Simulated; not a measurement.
The argon ion Ar2+, configuration [He] 2s2 2p5 3s2 3p4 4s1 (not the ground configuration). All-electron calculation, scalar-relativistic Kohn-Sham, PW91, spin-polarised, spherical densities, finite nucleus; open shells are filled with parallel spins first; Fermi nuclear charge, rms radius 3.4274 fm. Program: a radial shooting solver on a logarithmic mesh with Libxc functionals.

Local quantities along the radius. ELF = 1/(1 + alpha^2) is the electron localisation function; alpha = (tau - tau_W)/tau_unif compares the Pauli kinetic energy density with that of the uniform gas (summed over spins); 4 pi r^2 rho is in e/bohr. tau is taken from the large components.

r (bohr)    ELF     alpha  4 pi r^2 rho
0.004677  1.000   0.01121        0.9435
0.006091  1.000   0.01189         1.513
0.007868  1.000   0.01288         2.358
0.01024   1.000   0.01442         3.653
0.01323   1.000   0.01666         5.450
0.01723   1.000   0.02029         7.966
0.02244   0.999   0.02629         11.16
0.02898   0.999   0.03650         14.66
0.03774   0.997   0.05667         18.13
0.04875   0.990   0.09818         20.45
0.06348   0.961    0.2009         20.80
0.082     0.825    0.4614         18.88
0.1068    0.449     1.107         15.71
0.139     0.230     1.829         13.79
0.1796    0.332     1.417         14.93
0.2339    0.660    0.7181         18.11
0.3021    0.830    0.4531         19.27
0.3934    0.825    0.4607         15.53
0.5081    0.491     1.019         9.201
0.6617    0.105     2.927         5.093
0.8616    0.371     1.301         5.137
1.113     0.835    0.4438         5.758
1.449     0.823    0.4639         4.229
1.872     0.430     1.153         1.996
2.438     0.148     2.398        0.8107
3.149     0.600    0.8165        0.4795
4.1       0.977    0.1524        0.2287
5.339     0.999   0.03510       0.05456
6.896     1.000  0.009556      0.005856
8.98      1.000  0.003828     0.0001582

On this mesh the ELF has minima near r = 0.14, 0.66, 2.4 bohr, which separate the shells, and maxima near 0.35 (0.85), 1.3 (0.86).

Run time: the calculation behind this took 0.22 s of wall time on one thread (processor not recorded).
